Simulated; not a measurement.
Basis sets compared for Cu(PH3)(OMe) (CH₆CuOP). The state is a singlet with charge 0. Geometry PBE0-D4/def2-SVP. The program on 4 threads of AMD EPYC 7571 on a shared host; times are rough, and most runs start from earlier orbitals.

```xyz
10

Cu   -0.0280    0.3043   -0.4512
P    -0.9472   -0.4648   -2.2330
H    -0.5376   -1.7314   -2.7277
H    -0.8569    0.2560   -3.4538
H    -2.3477   -0.7007   -2.2541
O     0.7513    1.0055    0.9893
C     0.9402    0.4548    2.2295
H    -0.0031    0.1953    2.7672
H     1.4779    1.1603    2.9017
H     1.5512   -0.4794    2.2321
```

Binding counts from free atoms (Cu doublet, P quartet, H doublet, O triplet, C triplet) in the same basis, without a counterpoise term.

| level | functions | energy (Eh) | HOMO (eV) | LUMO (eV) | binding per atom (eV) | wall time |
| --- | --- | --- | --- | --- | --- | --- |
| PBE-D4/def2-SVP | 107 | -2097.8374 | -4.01 | -1.06 | 3.31 | 1.9 s |
| PBE-D4/def2-TZVP (with forces) | 180 | -2098.3520 | -4.47 | -1.55 | 3.27 | 4.1 s |
| r2SCAN-D4/def2-TZVP | 180 | -2098.7849 | -4.65 | -1.34 | 3.23 | 7 s |
| PBE0-D4/def2-SVP | 107 | -2097.8749 | -5.29 | -0.24 | 3.20 | 3.1 s |
| PBE0-D4/def2-TZVP | 180 | -2098.3756 | -5.70 | -0.72 | 3.17 | 6 s |

Estimate the rows for PBE-D4/def2-TZVPD, r2SCAN-D4/def2-TZVPD, PBE0-D4/def2-TZVPD.


| level | functions | energy (Eh) | HOMO (eV) | LUMO (eV) | binding per atom (eV) | wall time |
| --- | --- | --- | --- | --- | --- | --- |
| PBE-D4/def2-TZVPD | 222 | -2098.3562 | -4.59 | -1.69 | 3.28 | 5 s |
| r2SCAN-D4/def2-TZVPD | 222 | -2098.7883 | -4.74 | -1.46 | 3.24 | 9.5 s |
| PBE0-D4/def2-TZVPD | 222 | -2098.3791 | -5.80 | -0.90 | 3.18 | 7.5 s |
